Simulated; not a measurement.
# A rate constant, worked out

An elementary step of SiH₂SOF₂, closed shell (SiH₂SOF₂ ([OH][Si]([F])([F])[SH]) → SiSF₂ ([F][Si]([F])[S]) + H₂O (still joined by a long Si–O bond); Si–O, S–H broken or loosened, O–H formed or tightened). The start structure is the reactant molecule, and the electronic barrier above it is 1.750 eV by CCSD(T) at an estimated basis limit (MP2 extrapolated from triple and quadruple zeta, plus CCSD(T) − MP2 in triple zeta). Basis: def2-TZVPP and def2-QZVPP; cores frozen in the correlated methods. Extrapolation: Hartree–Fock as exp(−7.88 √X), correlation as X^−2.97. Harmonic wavenumbers at PBE0-D4/def2-TZVP, in cm⁻¹:

Start: 137, 177, 213, 256, 331, 334, 344, 550, 754, 792, 891, 953, 1008, 2711, 3910.

Saddle: 1093i, 190, 257, 290, 332, 425, 439, 620, 745, 809, 954, 974, 1164, 1799, 3799.

Task: Work out the transition-state-theory rate constant at 900 K from these numbers alone (harmonic vibrations; rotation, path degeneracy and anharmonicity left out), and the Wigner tunnelling factor. Use 1 cm⁻¹ = 1.2398 × 10⁻⁴ eV and k_B = 8.617 × 10⁻⁵ eV/K.

Result: Zero-point energies, half the sums: start 13361/2 cm⁻¹ = 0.8283 eV; saddle, real modes only, 12797/2 cm⁻¹ = 0.7933 eV.
Barrier with zero-point energy: 1.750 + 0.7933 − 0.8283 = 1.7150 eV.
k_BT = 0.07756 eV, so the barrier is 22.11 k_BT.
Vibrational partition functions from the zero-point level, ln q = −Σ ln(1 − exp(−hν/k_BT)): start 9.975, saddle 7.556.
k = (k_BT/h) exp(ln q‡ − ln q) exp(−E0/k_BT), with log₁₀(k_BT/h in s⁻¹) = 13.27: log₁₀ k = 13.27 + (-2.419 − 22.11)/2.3026 = 2.62, so k ≈ 4 × 10^(2) s⁻¹.
Wigner factor: 1 + (hν‡/k_BT)²/24 = 1 + (1.75)²/24 = 1.13. A change of 1 kcal/mol (0.043 eV) in the barrier would change k by a factor of 1.7 at this temperature.

The T1 diagnostic stays at or below 0.013.

Labels in which every atom is bracketed show which atoms are joined, not bond orders.

For scale, one of the runs: CCSD(T)/def2-TZVPP, 205 basis functions, launched by `dft run in.yaml --threads 4 --pin off --events-out ev --progress --plain --max-ram 9574MiB`. Time: 71 s of wall clock on 4 CPU threads of an Arm Neoverse V2; the host was shared. Peak host memory: 2.7 GiB.
